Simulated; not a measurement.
Values are calculated unless marked as measured or tabulated.
Species: the lawrencium ion Lr3+. Configuration: [Rn] 5f14. Code: a radial shooting solver on a logarithmic mesh with Libxc functionals. Model: Dirac Kohn-Sham, PBE, spin-unpolarised, spherical densities, finite nucleus; Fermi nuclear charge, rms radius 5.95 fm (estimated from 0.836 A^(1/3) + 0.57 fm).

Radial electron density D(r) = 4 pi r^2 rho(r):

r (bohr),D(r) (e/bohr)
0.0008766,37.42
0.001179,52.38
0.001584,71.56
0.002113,94.15
0.002841,120.0
0.00379,144.7
0.005095,164.4
0.00685,172.5
0.009136,166.8
0.01228,153.3
0.01651,148.8
0.02203,167.1
0.02961,197.2
0.03982,201.5
0.0531,175.2
0.0714,173.7
0.09523,203.0
0.128,177.8
0.1721,135.4
0.2296,153.6
0.3087,123.3
0.415,64.35
0.5535,57.19
0.7442,46.15
1,27.28
1.334,14.83
1.794,5.736
2.393,1.319
3.217,0.1406
4.325,0.005518

D(r) has 5 maxima, at r = 0.00696, 0.0353, 0.101, 0.243, 0.549 bohr, and minima at 0.0154, 0.0623, 0.175, 0.499 bohr, inside which lie 2.16, 10.72, 30.25, 63.96 electrons.

Timing: the run behind this took 0.26 s of wall time on one thread (processor not recorded).
